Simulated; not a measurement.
Family: sandwiches with metal-metal bonds or inorganic rings. Isolated molecules, 0 K electronic values unless said otherwise. Each species was relaxed from one start; no search for lower structures was made at this level. Multiplicities of some members were assumed. In the def2 sets, heavy atoms carry core potentials.

All values below come from an electronic-structure code with PBE-D3(BJ)/def2-SVPD // PBE-D3(BJ)/def2-SVP. All candidates: neutral, multiplicity 1.

```yaml
vertical electron affinity (Delta-SCF): 2.03 eV
vertical ionisation energy (Delta-SCF): 7.58 eV
LUMO: -3.94 eV
```

Problem. Identify which member has these values.
A. Fe(P5)2
B. dilithium silole Li2[C4H4Si]
C. Zn2Cp2
D. dilithium stannole Li2[C4H4Sn]

Solution. A, Fe(P5)2. The others give dilithium silole Li2[C4H4Si]: 0.17 eV, 7.07 eV, -1.17 eV; dilithium stannole Li2[C4H4Sn]: 0.16 eV, 6.58 eV, -1.20 eV; Zn2Cp2: -0.95 eV, 7.74 eV, -0.76 eV
